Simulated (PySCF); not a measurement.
**MP2, SCS-MP2 and SOS-MP2 from spin components**

System: C5H5, charge +1, a five-membered ring with one CH2 group and one carbon without hydrogen (not the cyclopentadienyl cation with one H on each carbon), run as a closed-shell singlet with no other spin state compared, geometry from GFN2-xTB (a state made from the parent by changing its charge). Level: MP2/3-21G (PySCF). Sums are taken with unrounded values, so a last digit can differ.

Here is a job for PySCF.
```python
from pyscf import gto, scf, mp

mol = gto.Mole()
mol.atom = '''
    C    -0.532056   -0.863457    0.143886
    C     0.604183   -1.180114   -0.354385
    C     1.059436    0.254638   -0.272725
    C     0.084610    1.121496    0.090471
    C    -1.197244    0.376598    0.363526
    H     1.177868   -2.036256   -0.638436
    H     2.100666    0.462610   -0.461339
    H     0.188987    2.180841    0.248238
    H    -2.003559    0.583503   -0.346066
    H    -1.577534    0.554329    1.372966
'''
mol.basis = '3-21g'
mol.charge = 1
mol.spin = 0
mol.verbose = 5
mol.build()

mf = scf.RHF(mol)
mf.kernel()

pt = mp.MP2(mf, frozen=5)
pt.kernel()
print('E(MP2) = %.10f' % pt.e_tot)
```

It gave an SCF energy of -190.737650 Eh, a same-spin correlation energy of -0.101806 Eh and an opposite-spin one of -0.324738 Eh.

Task: Work out the MP2, SCS-MP2 (6/5 and 1/3) and SOS-MP2 (1.3 and 0) correlation and total energies.

Result: MP2: -0.324738 + (-0.101806) = -0.426544 Eh, total -191.164194 Eh, as the program printed. SCS-MP2: 1.2 × (-0.324738) + (-0.101806)/3 = -0.423621 Eh, total -191.161271 Eh. SOS-MP2: 1.3 × (-0.324738) = -0.422160 Eh, total -191.159809 Eh. Opposite spins carry 76 % of the MP2 correlation; same-spin pairs are already kept apart by exchange.
